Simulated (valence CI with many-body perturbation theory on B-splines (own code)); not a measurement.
**Ra74+: calculated level list**

Calculated by relativistic CI+MBPT: four valence electrons over a frozen Dirac-Fock core [Ne], radial functions for each j: 11 s, 11 p, 9 d, 7 f, 5 g, 2 h, 1 i, with the one-electron correlation potential Σ1, the two-electron term Σ2, the three-electron term Σ3, Breit, model QED; selected CI, second order for the rest (own B-spline code, finite nucleus).

The last digits are not significant, and no measured levels were compared; by estimate large intervals hold to a few tenths of a per cent, small ones and those within an open d or f shell to about a per cent.

Levels 46 to 76 of 76, with energies above the lowest level, (3s^2 3p1/2^2) J=0. "Leading %" is the weight of the configuration and term that name the level; weights of strongly mixed levels are sums over their largest components and can fall short. In the jj column 3d3/2^4 stands for four electrons in 3d with j = 3/2.

```csv
No.,Configuration,Term,J,E (eV),Leading %,g,Second component,Leading jj
46,3s2 3d2,3F,2,2275.3,43,0.849,16 % 3s2 3d2 1D,3s^2 3d3/2^2 (60 %)
47,3s 3p2 3d,5D,4,2301.0,46,1.372,35 % 3s 3p2 3d 5F,3s 3p1/2 3p3/2 3d5/2 (99 %)
48,3s2 3d2,3P,0,2306.8,43,,26 % 3s 3p2 3d 3P,3s^2 3d3/2^2 (66 %)
49,3s 3p2 3d,3P,2,2327.3,34,1.345,16 % 3s 3p2 3d 5P,3s 3p1/2 3p3/2 3d5/2 (97 %)
50,3s 3p2 3d,3G,5,2329.6,63,1.254,37 % 3s 3p2 3d 5F,3s 3p1/2 3p3/2 3d5/2 (100 %)
51,3s 3p2 3d,3F,3,2338.6,40,1.296,30 % 3s 3p2 3d 5P,3s 3p1/2 3p3/2 3d5/2 (98 %)
52,3s 3p2 3d,3D,3,2352.0,61,1.276,11 % 3s 3p2 3d 5D,3s 3p1/2 3p3/2 3d5/2 (97 %)
53,3s 3p2 3d,3P,1,2353.9,34,1.159,28 % 3s 3p2 3d 3D,3s 3p1/2 3p3/2 3d5/2 (98 %)
54,3s 3p2 3d,3F,4,2356.9,42,1.167,33 % 3s 3p2 3d 1G,3s 3p1/2 3p3/2 3d5/2 (95 %)
55,3s 3p2 3d,1D,2,2361.4,34,1.108,14 % 3s 3p2 3d 3P,3s 3p1/2 3p3/2 3d5/2 (94 %)
56,3s 3p2 3d,3D,3,2370.1,39,1.181,13 % 3s 3p2 3d 1F,3s 3p1/2 3p3/2 3d5/2 (88 %)
57,3s 3p2 3d,3F,4,2373.6,53,1.145,26 % 3s 3p2 3d 3G,3s 3p1/2 3p3/2 3d5/2 (87 %)
58,3s 3p2 3d,3D,1,2376.7,35,0.981,21 % 3s 3p2 3d 1P,3s 3p1/2 3p3/2 3d5/2 (89 %)
59,3s 3p 3d2,5G°,2,2391.7,19,0.840,12 % 3p3 3d 3D°,3p1/2^2 3p3/2 3d3/2 (50 %)
60,3s 3p2 3d,3S,1,2392.1,26,1.274,25 % 3s 3p2 3d 3P,3s 3p1/2 3p3/2 3d5/2 (91 %)
61,3s 3p2 3d,1F,3,2393.2,35,1.096,29 % 3s 3p2 3d 3F,3s 3p1/2 3p3/2 3d5/2 (84 %)
62,3s 3p2 3d,3D,2,2393.3,17,1.168,15 % 3s 3p2 3d 1D,3s 3p1/2 3p3/2 3d5/2 (77 %)
63,3s 3p2 3d,3P,0,2395.4,50,,41 % 3s 3p2 3d 1S,3s 3p1/2 3p3/2 3d5/2 (92 %)
64,3s 3p2 3d,3D,2,2405.3,33,1.163,26 % 3s 3p2 3d 3P,3s 3p1/2 3p3/2 3d5/2 (98 %)
65,3p3 3d,3P°,0,2411.1,49,,18 % 3p3 3d 5D°,3p1/2^2 3p3/2 3d3/2 (76 %)
66,3p3 3d,3F°,3,2418.1,19,1.025,16 % 3p3 3d 3G°,3p1/2^2 3p3/2 3d3/2 (68 %)
67,3p3 3d,3D°,1,2419.6,32,1.044,24 % 3p3 3d 3P°,3p1/2^2 3p3/2 3d3/2 (87 %)
68,3s 3p 3d2,5G°,2,2419.8,36,0.700,20 % 3s 3p 3d2 3F°,3s 3p1/2 3d3/2^2 (63 %)
69,3s 3p 3d2,5G°,3,2439.1,18,1.001,12 % 3s 3p 3d2 3G°,3s 3p1/2 3d3/2^2 (70 %)
70,3s2 3d2,3F,3,2441.2,71,1.069,10 % 3s 3p2 3d 3F,3s^2 3d3/2 3d5/2 (71 %)
71,3s2 3d2,1G,4,2452.6,63,1.055,21 % 3s2 3d2 3F,3s^2 3d3/2 3d5/2 (84 %)
72,3s2 3d2,3P,2,2453.6,38,1.159,20 % 3s2 3d2 1D,3s^2 3d3/2 3d5/2 (74 %)
73,3s2 3d2,3P,1,2459.2,79,1.467,8 % 3s 3p2 3d 3P,3s^2 3d3/2 3d5/2 (79 %)
74,3s 3p 3d2,5D°,0,2475.6,38,,37 % 3s 3p 3d2 3P°,3s 3p1/2 3d3/2^2 (76 %)
75,3s 3p 3d2,3D°,1,2477.4,39,0.600,30 % 3s 3p 3d2 5F°,3s 3p1/2 3d3/2^2 (96 %)
76,3s 3p 3d2,3P°,1,2486.1,28,1.264,18 % 3s 3p 3d2 5D°,3s 3p1/2 3d3/2^2 (91 %)
```

The run behind this needed 3 min (wall time) on one thread of Arm Neoverse V2. The host was shared with other jobs, which can slow a run.
